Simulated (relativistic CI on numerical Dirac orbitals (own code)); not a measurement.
## Calculated levels, Th17+

Calculated at this level of theory: Dirac-Coulomb-Breit CI, separate exchange-only KLI orbitals for each configuration, a model potential for QED, unscaled Slater integrals (own radial code, finite nucleus).

Configurations in the expansion (outside the closed core [Kr] 4d10 4f14): 5s2.5p6.5d5, 5s2.5p6.5d4.5f, 5s2.5p5.5d6, 5s2.5p6.5d4.6s, 5s2.5p6.5d4.5g, 5s2.5p6.5d4.6p, 5s.5p6.5d6, 5s2.5p5.5d5.5f, 5s2.5p6.5d3.5f.6s, 5s2.5p6.5d3.6s.6p, 5s2.5p6.5d4.6d, 5s2.5p5.5d5.5g, 5s.5p6.5d5.5f, 5s2.5p6.5d4.7s, 5s2.5p6.5d3.6s2, 5s2.5p6.5d2.5f.6s2, 5s2.5p6.5d2.5g.6s2, 5s2.5p6.5d2.6s2.6p, 5s2.5p6.5d3.6p2, 5s2.5p6.5d2.5f.6p2, 5s2.5p6.5d2.6s.6p2, 5s2.5p6.5d2.5g.6p2, 5s2.5p6.5d2.6p3, 5p6.5d7, 5p5.5d8. Double excitations out of closed p, d and f shells are left out; levels of such configurations are missing from the list, as are those of other unlisted configurations, and high levels can miss mixing partners. These lack a partner that the ground configuration has and come out too high: 5s2.5p5.5d5.5f, 5s2.5p5.5d5.5g.

The lowest level is 5s2.5p6.5d5 4P_5/2, with 29 % of that term; Hund's rules for 5s2.5p6.5d5 give 6S with J = 5/2, of which the calculation keeps J, while another term leads.

```
No.  Configuration  Term     J  E (cm⁻¹)   %  Lifetime (s)
  1    5s2.5p6.5d5    4P   5/2         0  29              
  2    5s2.5p6.5d5    6S   5/2     43746  37      3.06e-04
  3    5s2.5p6.5d5    4G   7/2     65339  39      5.14e-04
  4    5s2.5p6.5d5    4D   3/2     68490  43      1.80e-04
  5    5s2.5p6.5d5    4G  11/2     68710  41              
  6    5s2.5p6.5d5    4G   9/2     75669  41      4.85e-02
  7    5s2.5p6.5d5    4D   5/2     80167  36      1.17e-03
  8    5s2.5p6.5d5    4P   1/2     84679  48      7.29e-03
  9    5s2.5p6.5d5    2F   7/2     90247  37      4.36e-03
 10    5s2.5p6.5d5    2D   5/2    110751  34      1.03e-04
 11    5s2.5p6.5d5    2D   3/2    115026  52      6.97e-04
 12    5s2.5p6.5d5    4D   7/2    121378  51      2.14e-04
 13    5s2.5p6.5d5    2I  11/2    123063  53      3.08e-04
 14    5s2.5p6.5d5    4G   9/2    127308  51      3.14e-04
 15    5s2.5p6.5d5    4D   1/2    132061  72      1.69e-04
 16    5s2.5p6.5d5    2I  13/2    132851  99      1.43e-03
 17    5s2.5p6.5d5    4P   3/2    138133  53      8.95e-05
 18    5s2.5p6.5d5    2F   5/2    138803  42      1.78e-04
 19    5s2.5p6.5d5    2H   9/2    150529  51      1.24e-04
 20    5s2.5p6.5d5    2G   7/2    152222  60      5.02e-04
 21    5s2.5p6.5d5    4F   5/2    156717  61      1.32e-04
 22    5s2.5p6.5d5    2D   3/2    159755  87      3.16e-04
 23    5s2.5p6.5d5    2S   1/2    168200  36      1.47e-04
 24    5s2.5p6.5d5    2G   7/2    168746  41      2.06e-04
 25    5s2.5p6.5d5    2G   9/2    181342  69      3.50e-04
 26    5s2.5p6.5d5    4P   5/2    188253  36      5.34e-05
 27    5s2.5p6.5d5    4F   7/2    203296  32      7.86e-05
 28    5s2.5p6.5d5    2H  11/2    207154  60      9.10e-05
 29    5s2.5p6.5d5    2D   3/2    207751  43      1.48e-04
 30    5s2.5p6.5d5    2D   5/2    211668  67      1.22e-04
 31    5s2.5p6.5d5    2P   3/2    212383  37      7.65e-05
 32    5s2.5p6.5d5    2G   9/2    220417  65      1.15e-04
 33    5s2.5p6.5d5    2D   5/2    228690  66      9.93e-05
 34    5s2.5p6.5d5    2G   7/2    232924  61      1.10e-04
 35    5s2.5p6.5d5    2P   1/2    250191  65      1.00e-04
 36    5s2.5p6.5d5    2D   3/2    279018  77      6.37e-05
 37    5s2.5p6.5d5    2D   5/2    290225  54      3.90e-05
 38     5d4(3P).6s    4P   1/2    719625  43      1.67e-07
 39     5d4(5D).6s    6D   3/2    765767  62      2.23e-07
 40     5d4(5D).6s    4D   1/2    778758  39      9.03e-08
 41    5p5.5d6(5D)   6F°  11/2    784827  55      1.24e-09
 42     5d4(5D).6s    6D   5/2    786660  59      2.21e-07
 43     5d4(3F).6s    4F   9/2    792026  33      1.52e-07
 44     5d4(5D).6s    6D   7/2    792774  27      1.92e-07
 45     5d4(5D).6s    4D   3/2    800506  47      9.64e-08
 46    5p5.5d6(3P)   4D°   7/2    800732  37      2.90e-10
 47    5p5.5d6(3P)   4P°   5/2    801399  33      7.72e-10
 48     5d4(1G).6s    2G   7/2    801494  24      1.13e-07
 49    5p5.5d6(3F)   4F°   9/2    807536  40      7.62e-10
 50     5d4(5D).6s    4D   5/2    807813  24      9.87e-08
 51    5p5.5d6(1D)   2P°   1/2    825320  34      8.07e-10
 52    5p5.5d6(5D)   6P°   5/2    828846  16      8.16e-11
 53    5p5.5d6(5D)   6P°   3/2    837858  27      7.05e-11
 54     5d4(5D).6s    6D   1/2    838252  38      1.36e-07
 55     5d4(5D).6s    6D   9/2    839599  40      1.70e-07
 56    5p5.5d6(5D)   6F°   9/2    839665  56      5.05e-10
 57     5d4(5D).6s    6D   5/2    841238  30      1.42e-07
 58    5p5.5d6(3P)   4D°   7/2    843011  34      1.85e-10
 59     5d4(5D).6s    6D   7/2    843363  37      1.44e-07
 60     5d4(3F).6s    4F   3/2    847775  31      1.07e-07
 61    5p5.5d6(5D)   6F°  11/2    847875  30      8.26e-10
 62    5p5.5d6(3P)   2P°   3/2    850890  28      2.67e-10
 63    5p5.5d6(5D)   6D°   7/2    851114  23      2.46e-10
 64     5d4(5D).6s    4D   7/2    851732  35      9.89e-08
 65     5d4(3H).6s    4H  11/2    852666  63      1.58e-07
 66     5d4(5D).6s    4D   5/2    853377  49      9.67e-08
 67    5p5.5d6(3G)   4H°  13/2    854785  70      7.21e-10
 68    5s2.5p5.5d6   4F°   5/2    855729  15      4.82e-10
 69     5d4(3P).6s    4P   3/2    859595  47      1.27e-07
 70     5d4(3P).5f   4G°   5/2    859892  18      1.81e-10
```

Energies count from the lowest computed level; ° marks odd parity; lifetimes are radiative, by E1, M1, E2, M2, E3 decay to levels of this space only; some are left blank where a channel outside the calculation adds to the decay or the decay crosses a small, uncertain gap. Percentages are summed over parent terms; the parents shown are those of the largest component, closed shells are left out there.

The mean weight of the leading LS term, summed over parents, in these 70 levels is 45 %, and that of the leading jj configuration (from the same eigenvectors) 83 %, so jj coupling describes them better and the LS labels are nominal.

At this charge energies of transitions that change n are usually good to better than 1 %, and those within a shell (Δn = 0) to a few per cent. Terms inside the open d or f shell come out 10 to 20 % too wide with unscaled integrals.

LS names give the leading component of a level, which can be under half, so a name can repeat, a term be missing and a line seem to break the LS rules.

Run time: the run behind this needed 33 s of wall time on one thread of Arm Neoverse N1. The host was shared with other jobs.
